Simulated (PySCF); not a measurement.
PySCF input file for Ga(H)(OH)2(SH2) (GaH₅O₂S), SMILES S.[OH][GaH][OH] (of its parts, which are bonded in the computed structure), neutral, multiplicity 1, PBE-D3(BJ)/def2-SVP. Coordinates come from a PBE-D3(BJ)/def2-SVP optimisation. The structure was generated by enumeration; whether it is a known compound was not checked. One conformer was computed; it need not be the lowest.

```python
import numpy as np
from pyscf import gto, scf, dft, df
from pyscf.hessian import thermo

mol = gto.M(
    atom='''
    Ga    0.70320847    0.14944961   -0.17625291
    H     1.89362431   -0.77747608   -0.58789476
    O     0.64635062    1.33585802    1.20022969
    H     1.37072533    1.20364363    1.83793909
    O    -0.52966831    0.73595239   -1.44874066
    H    -0.76490997    1.67062746   -1.29195618
    S    -1.37701002   -1.39966741    0.41899615
    H    -1.66088060   -0.48496017    1.38954941
    H    -1.53932003   -0.42457758   -0.59964820
    ''',
    basis='def2-SVP',
    charge=0,
    spin=0,
    max_memory=1600,
    verbose=3,
)
mf = dft.RKS(mol, xc='pbe').density_fit(auxbasis='def2-universal-jkfit')
mf.disp = 'd3bj'
mf.grids.level = 3
mf.conv_tol = 1e-11
mf.max_cycle = 100
mf.kernel()

# analytic Hessian; the response equations are solved on a coarser grid
h, args, fine = mf.Hessian(), (mf.mo_energy, mf.mo_coeff, mf.mo_occ), mf.grids
h.max_memory = max(150, 2.5e-5 * df.make_auxmol(mol, mf.with_df.auxbasis).nao * mol.nelec[0] * (mol.nelec[0] + mol.nao))  # MB; small integral blocks
h1ao = h.make_h1(mf.mo_coeff, mf.mo_occ)
mf.grids = dft.Grids(mol).set(level=1).build(with_non0tab=True)
mo1, mo_e1 = h.solve_mo1(*args, h1ao)
mf.grids = fine
hess = h.hess_elec(*args, mo1, mo_e1, h1ao) + h.hess_nuc()
if mf.do_disp():
    hess += h.get_dispersion()
for i in range(mol.natm):  # the analytic DFT Hessian lacks the response of the grid: restore translational invariance
    hess[i, i] -= hess[i].sum(axis=0)
hess = (hess + hess.transpose(1, 0, 3, 2)) / 2
vib = thermo.harmonic_analysis(mol, hess, imaginary_freq=False)
thermo.dump_normal_mode(mol, vib)
th = thermo.thermo(mf, vib['freq_au'][vib['freq_au'] > 0], 298.15, 101325)
thermo.dump_thermo(mol, th)
g0 = mf.nuc_grad_method().set(verbose=0).kernel()

# dipole derivatives [dipole axis, atom, xyz] from the same response
r, irp = mol.intor('int1e_r'), mol.intor('int1e_irp').reshape(3, 3, mol.nao, mol.nao)
sl, dm0, ok = mol.aoslice_by_atom(), np.array(mf.make_rdm1()), []
dmu = np.einsum('a,xt->xat', mol.atom_charges(), np.eye(3))
for a, (_, _, p0, p1) in enumerate(sl):
    dmu[:, a] += 2 * np.einsum('xtij,ij->xt', irp[:, :, :, p0:p1], dm0.reshape(-1, mol.nao, mol.nao).sum(0)[:, p0:p1])
    for u, c, occ, f in [(mo1, mf.mo_coeff, mf.mo_occ, 4)]:
        dmu[:, a] -= f * np.einsum('tui,xuv,vi->xt', u[a], r, c[:, occ > 0], optimize=True)
L = vib['norm_mode']
ir = 974.8801 * (np.einsum('xat,kat->kx', dmu, L) ** 2).sum(1)       # km/mol
apt = np.einsum('xax->a', dmu) / 3
print('mode   freq/cm-1   IR/(km/mol)')
for k, w in enumerate(vib['freq_wavenumber']):
    print(f'{k + 1:4d} {w:11.2f} {ir[k]:13.3f}')
print('max |gradient| / (hartree/bohr):', abs(g0).max())
print('APT charges:', apt.round(4))
```

Program output:

```
converged SCF energy = -2475.44367724518

WARN: DFTD3 does not support analytical Hessian, using finite difference


WARN: Mole.unit (angstrom) is changed to Bohr

Mode                                 0                   1                   2
Irrep
Freq [cm^-1]                       80.3875            100.3012            177.7993
Reduced mass [au]                   7.7629              6.2589              5.0953
Force const [Dyne/A]                0.0296              0.0371              0.0949
Char temp [K]                     115.6598            144.3111            255.8137
Normal mode                   x     y     z       x     y     z       x     y     z
       0  Ga                -0.01 -0.02  0.04   -0.01 -0.03 -0.00    0.05 -0.02 -0.01
       1   H                -0.02 -0.00 -0.02    0.08  0.11 -0.07    0.06  0.01 -0.01
       2   O                 0.09  0.10 -0.06   -0.10 -0.06  0.02   -0.10  0.05 -0.08
       3   H                 0.11  0.12 -0.08   -0.06  0.03 -0.01   -0.16  0.15  0.01
       4   O                -0.08 -0.03  0.06   -0.05 -0.02  0.01   -0.03  0.06  0.10
       5   H                -0.07 -0.02  0.03   -0.00  0.00 -0.03   -0.03  0.03  0.28
       6   S                 0.03  0.01 -0.08    0.08  0.10 -0.01   -0.05 -0.02  0.00
       7   H                -0.12 -0.06 -0.05    0.22  0.10  0.03    0.09 -0.04  0.06
       8   H                 0.10  0.10 -0.07    0.09  0.17 -0.00    0.03  0.07  0.06
Mode                                 3                   4                   5
Irrep
Freq [cm^-1]                      192.2490            273.7277            294.0404
Reduced mass [au]                   6.9447              1.0447              1.0851
Force const [Dyne/A]                0.1512              0.0461              0.0553
Char temp [K]                     276.6035            393.8333            423.0587
Normal mode                   x     y     z       x     y     z       x     y     z
       0  Ga                -0.05 -0.03  0.00    0.00 -0.00 -0.00   -0.00 -0.00  0.00
       1   H                -0.10 -0.14  0.09   -0.05 -0.01 -0.11   -0.01  0.01 -0.04
       2   O                -0.01  0.05 -0.06    0.01  0.00 -0.01   -0.03 -0.04  0.03
       3   H                -0.07  0.01  0.01   -0.31 -0.35  0.28    0.45  0.51 -0.40
       4   O                 0.09  0.14 -0.02   -0.00  0.01 -0.01    0.02  0.03 -0.02
       5   H                 0.15  0.13  0.10   -0.40 -0.15  0.34   -0.24 -0.09  0.29
       6   S                 0.06 -0.01  0.02    0.02  0.02  0.02   -0.00  0.00  0.01
       7   H                 0.02 -0.04  0.03   -0.27  0.24 -0.28   -0.19  0.14 -0.18
       8   H                -0.08 -0.05  0.05    0.21 -0.17 -0.24    0.08 -0.15 -0.15
Mode                                 6                   7                   8
Irrep
Freq [cm^-1]                      405.4718            431.3060            520.1469
Reduced mass [au]                   1.1888              1.1298              1.0921
Force const [Dyne/A]                0.1152              0.1238              0.1741
Char temp [K]                     583.3837            620.5533            748.3756
Normal mode                   x     y     z       x     y     z       x     y     z
       0  Ga                 0.01  0.00 -0.01   -0.00 -0.00 -0.01    0.01  0.02 -0.01
       1   H                -0.10 -0.17  0.03    0.06  0.00  0.15   -0.39 -0.68  0.45
       2   O                -0.04 -0.03 -0.00    0.01  0.01  0.00   -0.01 -0.01  0.01
       3   H                -0.03  0.02  0.00    0.01  0.01 -0.01    0.01 -0.00 -0.01
       4   O                -0.03  0.00  0.06   -0.02 -0.00  0.08   -0.01 -0.03  0.02
       5   H                 0.29  0.13 -0.24    0.26  0.11 -0.21   -0.16 -0.09  0.15
       6   S                 0.03  0.02  0.01   -0.00 -0.01 -0.00    0.01  0.01 -0.02
       7   H                -0.77 -0.12 -0.10    0.30  0.51 -0.41    0.18 -0.01  0.06
       8   H                -0.11 -0.08 -0.02   -0.13 -0.36 -0.25   -0.06  0.01  0.03
Mode                                 9                  10                  11
Irrep
Freq [cm^-1]                      548.3141            596.4609            650.9467
Reduced mass [au]                   1.0983              4.6908              5.3248
Force const [Dyne/A]                0.1946              0.9832              1.3294
Char temp [K]                     788.9020            858.1745            936.5674
Normal mode                   x     y     z       x     y     z       x     y     z
       0  Ga                 0.01  0.00  0.02    0.03 -0.02  0.02   -0.01  0.03  0.03
       1   H                -0.46 -0.29 -0.66    0.10 -0.06  0.32    0.06  0.05  0.18
       2   O                -0.02 -0.01 -0.01    0.00  0.01  0.02    0.01 -0.14 -0.16
       3   H                -0.04  0.15  0.05    0.02 -0.03 -0.01   -0.01 -0.08 -0.13
       4   O                -0.01  0.03 -0.03   -0.13  0.09 -0.14    0.01  0.01  0.01
       5   H                -0.02  0.07 -0.31    0.03  0.13 -0.12    0.01  0.03 -0.09
       6   S                -0.01 -0.02  0.00   -0.01 -0.02  0.01   -0.00 -0.01  0.01
       7   H                 0.15  0.10 -0.05   -0.02  0.06 -0.06    0.02  0.03 -0.02
       8   H                 0.15  0.02 -0.03    0.11  0.01 -0.03    0.25  0.08 -0.01
Mode                                12                  13                  14
Irrep
Freq [cm^-1]                      702.7237            789.4459            815.3259
Reduced mass [au]                   1.2837              1.0967              1.1089
Force const [Dyne/A]                0.3735              0.4027              0.4343
Char temp [K]                    1011.0629           1135.8369           1173.0725
Normal mode                   x     y     z       x     y     z       x     y     z
       0  Ga                -0.01 -0.01 -0.03   -0.01 -0.00 -0.01   -0.01  0.01 -0.00
       1   H                 0.01 -0.04  0.15    0.09  0.04  0.17   -0.06 -0.04 -0.07
       2   O                -0.01  0.04  0.05    0.05 -0.04  0.01    0.02 -0.02  0.01
       3   H                 0.09 -0.09 -0.09   -0.28  0.66  0.50   -0.10  0.22  0.19
       4   O                 0.04  0.01  0.05    0.01  0.01  0.01   -0.03 -0.05 -0.04
       5   H                -0.01  0.04 -0.23   -0.23 -0.01 -0.22    0.64  0.04  0.54
       6   S                -0.01 -0.02  0.01   -0.00 -0.00  0.00   -0.00 -0.01  0.00
       7   H                -0.04  0.04 -0.05   -0.02 -0.03  0.02    0.01  0.07 -0.06
       8   H                 0.77  0.26 -0.02    0.05  0.01 -0.00    0.25  0.10  0.02
Mode                                15                  16                  17
Irrep
Freq [cm^-1]                     1184.1338           1959.6432           2044.6133
Reduced mass [au]                   1.0333              1.0215              1.0438
Force const [Dyne/A]                0.8536              2.3112              2.5709
Char temp [K]                    1703.7049           2819.4903           2941.7433
Normal mode                   x     y     z       x     y     z       x     y     z
       0  Ga                -0.00 -0.00 -0.00   -0.01  0.01  0.00    0.00 -0.00  0.00
       1   H                -0.00 -0.00 -0.00    0.75 -0.59 -0.26   -0.01  0.03 -0.01
       2   O                -0.00  0.00 -0.00   -0.00  0.00 -0.00   -0.00  0.00 -0.00
       3   H                -0.00 -0.00  0.00    0.00 -0.00 -0.00    0.00 -0.00 -0.00
       4   O                -0.01  0.01  0.01   -0.00  0.00  0.00   -0.01  0.00 -0.00
       5   H                 0.10  0.03 -0.01   -0.01 -0.00 -0.00   -0.01 -0.01 -0.01
       6   S                -0.01  0.03  0.00   -0.00  0.00 -0.00   -0.00  0.02 -0.02
       7   H                 0.12 -0.38  0.40    0.00  0.00  0.00   -0.00 -0.00 -0.02
       8   H                 0.23 -0.53 -0.55    0.01 -0.02  0.02    0.26 -0.61  0.71
Mode                                18                  19                  20
Irrep
Freq [cm^-1]                     2617.8413           3716.6469           3743.1150
Reduced mass [au]                   1.0380              1.0664              1.0669
Force const [Dyne/A]                4.1912              8.6791              8.8072
Char temp [K]                    3766.4908           5347.4274           5385.5090
Normal mode                   x     y     z       x     y     z       x     y     z
       0  Ga                -0.00 -0.00  0.00    0.00  0.00  0.00   -0.00  0.00  0.00
       1   H                 0.00 -0.00 -0.00    0.00 -0.00  0.00   -0.00  0.00  0.00
       2   O                 0.00  0.00  0.00    0.00 -0.00  0.00   -0.04  0.01 -0.04
       3   H                 0.00  0.00  0.00   -0.01  0.00 -0.01    0.71 -0.12  0.64
       4   O                 0.00  0.00 -0.00   -0.02  0.06  0.01   -0.00  0.00  0.00
       5   H                -0.00  0.00  0.00    0.24 -0.92 -0.14    0.00 -0.01 -0.00
       6   S                -0.01  0.02  0.02   -0.00 -0.00  0.00    0.00  0.00  0.00
       7   H                 0.21 -0.65 -0.70    0.00 -0.00 -0.00   -0.00 -0.00  0.00
       8   H                -0.01  0.01 -0.00    0.00  0.01 -0.00   -0.00  0.00 -0.00
temperature 298.1500 [K]
pressure 101325.00 [Pa]
Rotational constants [GHz] 4.75225 2.26180 1.92057
Symmetry number 1
Zero-point energy (ZPE) 0.04977 [Eh]   130659.968 [J/mol]
                           tot       elec      trans        rot        vib
Entropy [J/mol/K]       365.233      0.000    170.271    113.577     81.385
Cv [J/mol/K]            111.013      0.000     12.472     12.472     86.070
Cp [J/mol/K]            119.328      0.000     20.786     12.472     86.070
Internal energy [J/mol]                      3718.434   3718.434 144114.770
Internal energy [Eh]   -2475.38595  -2475.44368
Enthalpy [J/mol]                             6197.391   3718.434 144114.770
Enthalpy [Eh]          -2475.38501
Gibbs free energy [J/mol]                  -44568.902 -30144.420 119849.684
Gibbs free energy [Eh] -2475.42649
mode   freq/cm-1   IR/(km/mol)
   1       80.39         2.701
   2      100.30         9.232
   3      177.80        25.932
   4      192.25        79.145
   5      273.73        43.797
   6      294.04        15.980
   7      405.47        10.162
   8      431.31        46.326
   9      520.15        54.368
  10      548.31       114.887
  11      596.46        27.413
  12      650.95        70.912
  13      702.72       301.305
  14      789.45        66.400
  15      815.33       125.145
  16     1184.13         0.168
  17     1959.64       127.734
  18     2044.61       450.223
  19     2617.84         2.816
  20     3716.65        50.008
  21     3743.11        40.109
max |gradient| / (hartree/bohr): 6.847658126284432e-05
APT charges: [ 1.2961 -0.2944 -0.7273  0.2274 -0.7962  0.2239 -0.3639  0.0869  0.3475]
```

The run converged.

Cost: very roughly 90 core-seconds.
